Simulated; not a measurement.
Correlation energies from several functionals, in hartree. Species: K17+ [He]; He [He]; Cr [Ar] 3d5 4s1; Ca+ [Ar] 4s1. Method: non-relativistic Kohn-Sham, LDA (Slater exchange, Perdew-Wang correlation), spin-polarised, spherical densities, point nucleus; computed with a radial shooting solver on a logarithmic mesh with Libxc functionals. Every spin shell is full or empty, so the densities are truly spherical. Functionals are evaluated on that one density, not self-consistently.

functional,K17+,He,Cr,Ca+
PW92,-0.23917,-0.11108,-1.9370,-1.5360
PZ,-0.23979,-0.11091,-1.9269,-1.5330
Chachiyo,-0.23735,-0.10805,-1.9002,-1.5096
PBE,-0.048155,-0.041053,-0.98272,-0.74848
PBEsol,-0.062727,-0.051556,-1.1354,-0.87059
P86,-0.13716,-0.043080,-1.1160,-0.85533
AM05,-0.20843,-0.096619,-1.7751,-1.3973
OP (B88),-0.080526,-0.050864,-0.96771,-0.77470
TPSS,-0.049138,-0.042303,-0.98279,-0.75111
revTPSS,-0.051021,-0.045428,-1.0016,-0.76796
SCAN,-0.044964,-0.037642,-0.99240,-0.74395
r2SCAN,-0.044964,-0.037642,-1.0012,-0.75126
B95,-0.087456,-0.041410,-1.1535,-0.88662

Cost: 4 timed runs behind this took 0.1 to 0.25 s of wall time each, on one thread (processor not recorded).
